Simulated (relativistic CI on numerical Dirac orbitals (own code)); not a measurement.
# Slater and spin-orbit integrals, Pa LII

These numbers are calculated, not measured: Dirac-Coulomb-Breit CI, orbitals from a KLI potential per configuration, a model potential for QED, unscaled Slater integrals (own radial code, finite nucleus).

Slater integrals F^k, G^k are unscaled and averaged over j, outside the closed core [Ar] 3d10; ζ comes from projecting the Hamiltonian with its Breit term on Σ l·s of the shell.

- 4s²4p⁶4d⁴: F^2(4d,4d) = 318680, F^4(4d,4d) = 217190, ζ(4d) = 177640 cm⁻¹; <r>(4d) = 0.3128, <r^2>(4d) = 0.112 (bohr units).
- 4s²4p⁶4d³4f: F^2(4d,4d) = 318500, F^4(4d,4d) = 217060, ζ(4d) = 177460, F^2(4d,4f) = 322340, F^4(4d,4f) = 208930, G^1(4d,4f) = 313450, G^3(4d,4f) = 221510, G^5(4d,4f) = 164420, ζ(4f) = 36626 cm⁻¹; <r>(4d) = 0.313, <r^2>(4d) = 0.1122, <r>(4f) = 0.2874, <r^2>(4f) = 0.09319 (bohr units).
- 4s²4p⁵4d⁵: ζ(4p) = 1.4706e+06, F^2(4d,4d) = 318620, F^4(4d,4d) = 217140, F^2(4p,4d) = 318150, G^1(4p,4d) = 391410, G^3(4p,4d) = 251250, ζ(4d) = 177130 cm⁻¹; <r>(4p) = 0.3129, <r^2>(4p) = 0.1112, <r>(4d) = 0.3128, <r^2>(4d) = 0.1121 (bohr units).

Task: Give the Racah parameters of the d shell in 4s²4p⁶4d⁴.

Result: B = F²/49 − 5F⁴/441 = 4041 cm⁻¹ and C = 35F⁴/441 = 17237 cm⁻¹.

Averages of the first 10 configurations, taken without configuration mixing, which lowers the lowest level and can move excited configurations by several eV; other configurations of the list can lie among them:

| Configuration | Parity | States | Average energy above the lowest level (eV) |
| --- | --- | --- | --- |
| 4s²4p⁶4d⁴ | even | 210 | 136.4 |
| 4s²4p⁶4d³4f | odd | 1680 | 441.9 |
| 4s²4p⁵4d⁵ | odd | 1512 | 499.2 |
| 4s4p⁶4d⁵ | even | 504 | 846.4 |
| 4s4p⁶4d⁴4f | odd | 5880 | 1148.9 |
| 4s²4p⁶4d³5s | even | 240 | 1003.1 |
| 4s²4p⁶4d³5d | even | 1200 | 1320.8 |
| 4s²4p⁶4d³5g | even | 2160 | 1555.7 |
| 4p⁶4d⁶ | even | 210 | 1562.6 |
| 4p⁵4d⁷ | odd | 720 | 1921.2 |

Time and hardware: the run behind this needed 1.3 s of wall time on one thread of Arm Neoverse V2. The host was shared, so the time is rough.
